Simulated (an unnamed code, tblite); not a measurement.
Series PtX2(AsH3)2: E(high spin) − E(low spin) (eV) at several levels, gas phase, relaxed structures; the unnamed code, xTB through tblite. Each state is relaxed at the level in the geometry column; the other columns are single points. Core potentials for Pt in the def2 sets, no spin–orbit coupling. xTB has no spin-polarisation term. Singlets are spin-restricted. Names give formal oxidation states. The structures are stationary points that may keep the symmetry of their start. Correlated methods freeze inner cores and use unrestricted references for open shells.

```
                           species              state            geometry  GFN1-xTB  GFN2-xTB  PBE-D4/def2-TZVP  r2SCAN-D4/def2-TZVP  PBE0-D4/def2-TZVP
       trans-PtH2(AsH3)2 (As2PtH8)  triplet − singlet  r2SCAN-D4/def2-SVP      2.24      1.64              1.72                 1.71               1.83
         cis-PtH2(AsH3)2 (As2PtH8)  triplet − singlet    PBE0-D4/def2-SVP      2.22      2.29              2.23                 2.15               2.25
trans-Pt(CN)2(AsH3)2 (C2H6As2N2Pt)  triplet − singlet  r2SCAN-D4/def2-SVP      2.46      1.87              2.49                 2.51               2.68
```

Task: Estimate the column for MP2/def2-TZVP.

Result: trans-PtH2(AsH3)2 (As2PtH8) 2.13; cis-PtH2(AsH3)2 (As2PtH8) 2.66; trans-Pt(CN)2(AsH3)2 (C2H6As2N2Pt) 3.35.

Over the 3 species that have every level, the mean is 2.31 at GFN1-xTB, 1.93 at GFN2-xTB, 2.15 at PBE-D4/def2-TZVP, 2.12 at r2SCAN-D4/def2-TZVP, 2.25 at PBE0-D4/def2-TZVP, 2.71 at MP2/def2-TZVP.

Cost: on Arm Neoverse V1, r2SCAN-D4/def2-SVP relaxation in the unnamed code (2 runs), 13 to 20 s each on 4 threads. The times give a sense of scale. The hosts were shared with other jobs. The unnamed code was a development build.
